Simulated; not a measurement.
All-electron atom: No III in [Rn] 5f11.75 7p2.25 (fractional occupations, a model configuration).

Method: scalar-relativistic Kohn-Sham, PBEsol, spin-unpolarised, spherical densities, finite nucleus; Fermi nuclear charge, rms radius 5.9 fm (estimated from 0.836 A^(1/3) + 0.57 fm); computed with a radial shooting solver on a logarithmic mesh with Libxc functionals.

Energy parts (hartree):
part                       energy
total                 -36531.0880
kinetic                45138.2971
electron-nucleus      -94382.5080
Hartree                13274.8328
exchange-correlation    -561.7099

Orbitals (lengths in bohr, moments of r in powers of bohr; r(max) is where P^2 peaks):
\begin{tabular}{lrrrrr}
orbital & occ. & eigenvalue (hartree) & r(max) & <r> & <r^2> \\ \hline
1s & 2 & -5509.755 & 0.006636 & 0.01162 & 0.0001928 \\
2s & 2 & -1074.589 & 0.04085 & 0.04871 & 0.002839 \\
2p & 6 & -855.9023 & 0.03613 & 0.04692 & 0.002707 \\
3s & 2 & -280.8599 & 0.1166 & 0.1261 & 0.01825 \\
3p & 6 & -221.5351 & 0.1221 & 0.1329 & 0.02052 \\
3d & 10 & -178.0591 & 0.1004 & 0.1216 & 0.01727 \\
4s & 2 & -76.54289 & 0.2585 & 0.2703 & 0.08246 \\
4p & 6 & -57.24988 & 0.2816 & 0.2960 & 0.09944 \\
4d & 10 & -40.68427 & 0.2840 & 0.3057 & 0.1074 \\
4f & 14 & -24.14583 & 0.2420 & 0.2945 & 0.1005 \\
5s & 2 & -18.72277 & 0.5234 & 0.5451 & 0.3321 \\
5p & 6 & -12.47935 & 0.5880 & 0.6201 & 0.4315 \\
5d & 10 & -6.73331 & 0.6534 & 0.7124 & 0.5759 \\
6s & 2 & -3.54924 & 1.084 & 1.176 & 1.542 \\
6p & 6 & -2.03962 & 1.311 & 1.462 & 2.394 \\
5f & 11.75 & -1.47861 & 0.7743 & 0.9706 & 1.124 \\
7p & 2.25 & -0.54023 & 3.342 & 3.630 & 14.61 \\
\end{tabular}

The highest occupied level is 7p at -14.701 eV. The electron density at the nucleus is 1.634e+07 e/bohr^3 (large components only). Summed over all electrons, <r^2> = 76.14 bohr^2, which gives a Langevin (diamagnetic) susceptibility term of -60.3 x 10^-6 cm^3/mol. The density falls to 0.001 e/bohr^3 at r = 5.01 bohr.

The run behind this took 0.19 s on one thread (processor not recorded).
